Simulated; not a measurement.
One change: `[OH][AlH][SiH2]O` becomes `C[SiH2][AlH][OH]`.

PBE0-D4/def2-TZVP geometries, multiplicity 1. Each molecule was computed in one conformer, which needn't be the lowest.

```tsv
property	`[OH][AlH][SiH2]O`
ideal-gas entropy at 298 K and 1 bar (rigid rotor, harmonic PBE0-D4/def2-TZVP) / J/(mol·K)	357
LUMO energy (PBE/def2-TZVPP) / eV	-2.21
zero-point energy (PBE0-D4/def2-TZVP) / kJ/mol	135.4
HOMO energy (ωB97M-V/def2-TZVPP) / eV	-9.14
size of the dipole moment (B3LYP/def2-TZVPP) / D	1.44
LUMO energy (PBE0/def2-TZVPP) / eV	-1.47
```

(1) Give the same properties after the change, and the shifts. (Estimate.)

Results:

(1) Computed: 
```tsv
property	`C[SiH2][AlH][OH]`	shift
ideal-gas entropy at 298 K and 1 bar (rigid rotor, harmonic PBE0-D4/def2-TZVP) / J/(mol·K)	365	8
LUMO energy (PBE/def2-TZVPP) / eV	-1.98	0.23
zero-point energy (PBE0-D4/def2-TZVP) / kJ/mol	194.8	59.4
HOMO energy (ωB97M-V/def2-TZVPP) / eV	-9.28	-0.14
size of the dipole moment (B3LYP/def2-TZVPP) / D	0.88	-0.56
LUMO energy (PBE0/def2-TZVPP) / eV	-1.24	0.23
```

With PBE0 the HOMO falls by 0.16 eV and the LUMO rises by 0.23 eV, so the gap widens by about 0.39 eV. PBE moves the HOMO by -0.24 eV and ωB97M-V by -0.14 eV. The zero-point energy changes by 59.4 kJ/mol with +6 modes. Dipoles are sizes alone; their direction can turn. Modes under 60 cm⁻¹, often nearly free rotors, make the harmonic entropy too high.

B3LYP here is the variant with VWN-RPA as its local correlation; programs differ in this.

Positive LUMOs are unbound, so they and the gaps depend on the basis.

Wall-clock times of runs on species here (9 to 11 atoms): PBE0-D4/def2-TZVPP single point (2 runs), 3.2 to 3.4 s each; B97M-V/def2-TZVPP single point (2 runs), 8.5 to 10 s each; wB97M-V/def2-TZVPP single point (2 runs), 11 to 15 s each; PBE0-D4/def2-TZVP relaxation (2 runs), 29 to 48 s each; PBE0-D4/def2-TZVP vibrational analysis (2 runs), 2 to 2.4 min each. They ran on 2 threads of Arm Neoverse V1 or Intel Xeon Platinum 8488C. The hosts were shared, so the times are rough. The program was a development build.
